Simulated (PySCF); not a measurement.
Ga2(mu-F)2(H)4 (F2Ga2H4), SMILES [F][GaH2].[F][GaH2] (of the two monomers; the molecule is their bridged dimer), neutral, multiplicity 1.

Geometry: B3LYP-D3(BJ)/def2-SVP. The isomer is the one that the SMILES or the coordinates give; other isomers of the formula were not compared.

The numbers are results of PBE/def2-TZVP (PySCF), not measurements.

Isolated molecule, no solvent.

### Question
Estimate the frontier levels, gap, dipole moment and polarisability. (The exact figures need the calculation; the answer reports its results.)

### Answer

```
Quantity                                                                                                        Value
---------------------------------------------------------------------------------------------  ----------------------
highest occupied level                                                                                       -7.42 eV
lowest empty level                                                                                           -1.63 eV
orbital gap                                                                                                   5.79 eV
dipole moment                                                                                                  0.00 D
quadrupole, principal values (traceless, Buckingham form, about the centre of nuclear charge)  -4.05, -0.54, 4.59 D·Å
mean static polarisability                                                                       56.7 bohr³ (8.41 Å³)
polarisability, principal values                                                               44.8, 61.5, 64.0 bohr³
```
